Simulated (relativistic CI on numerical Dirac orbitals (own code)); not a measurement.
**Sensitivity of the levels of Fm⁴⁹⁺ to α and to the nuclear radius**

These numbers are calculated, not measured: Dirac-Coulomb-Breit CI, KLI orbitals optimised for each configuration, derivatives by finite differences, unscaled Slater integrals, QED left out (own radial code, finite nucleus).

Configurations in the expansion (outside the closed core [Ar] 3d10 4p6 4d10): 4s²4f⁵, 4s²4f⁴5s, 4s²4f³5s², 4s4f⁴5s², 4f⁵5s². Levels of other configurations are missing.

With x = (α/α₀)² − 1 an excitation energy changes as ω = ω₀ + qx; K = 2q/ω₀ is the relative enhancement. Terms are leading LS components, so labels can repeat. The field-shift factor is F = δν/δ⟨r²⟩ for the transition from the lowest level.

Lowest level 4s²4f⁵ ⁴G°5/2.

| Level | ω₀ (cm⁻¹) | q (cm⁻¹) | F (GHz/fm²) |
| --- | --- | --- | --- |
| 4s²4f⁵ ⁶H°7/2 | 143047 | 170500 | 27.8 |
| 4s²4f⁵ ⁶H°5/2 | 156649 | 167900 | 27.9 |
| 4s²4f⁵ ⁴F°3/2 | 164240 | 167800 | 28.1 |
| 4s²4f⁵ ⁶F°1/2 | 180912 | 174100 | 29.6 |
| 4s²4f⁵ ²L°15/2 | 187781 | 156800 | 28 |
| 4s²4f⁵ ⁶H°9/2 | 193860 | 180100 | 31 |
| 4s²4f⁵ ⁴I°11/2 | 207608 | 172300 | 30.5 |
| 4s²4f⁵ ²K°13/2 | 213450 | 170700 | 30.6 |
| 4s²4f⁵ ⁶F°7/2 | 225555 | 195900 | 34.1 |
| 4s²4f⁵ ²G°9/2 | 250148 | 193300 | 34.7 |
| 4s²4f⁵ ⁴P°5/2 | 270307 | 186800 | 34.4 |
| 4s²4f⁵ ⁴G°11/2 | 278894 | 194600 | 35.9 |
| 4s²4f⁵ ⁴P°3/2 | 294129 | 174900 | 33.6 |
| 4s²4f⁵ ⁶H°9/2 | 322233 | 319200 | 54 |
| 4s²4f⁵ ⁶F°5/2 | 329788 | 334000 | 56.1 |
| 4s²4f⁵ ⁴M°15/2 | 335964 | 330900 | 56.3 |
| 4s²4f⁵ ⁴F°3/2 | 340938 | 336700 | 56.9 |
| 4s²4f⁵ ⁶H°11/2 | 340948 | 336700 | 57.1 |
| 4s²4f⁵ ⁴L°13/2 | 347489 | 338500 | 57.6 |
| 4s²4f⁵ ²P°1/2 | 347571 | 325700 | 55.6 |
| 4s²4f⁵ ²G°7/2 | 347592 | 308400 | 53.3 |
| 4s²4f⁵ ⁴M°17/2 | 352836 | 324000 | 56.1 |
| 4s²4f⁵ ⁴G°7/2 | 369456 | 328400 | 56.9 |

At this charge energies of transitions that change n are usually good to better than 1 %, and those within a shell (Δn = 0) to a few per cent.

Task: Which transition from the lowest level has the largest |K|?

Result: 4s²4f⁵ ⁶H°7/2 at 143047 cm⁻¹, K = 2.38.
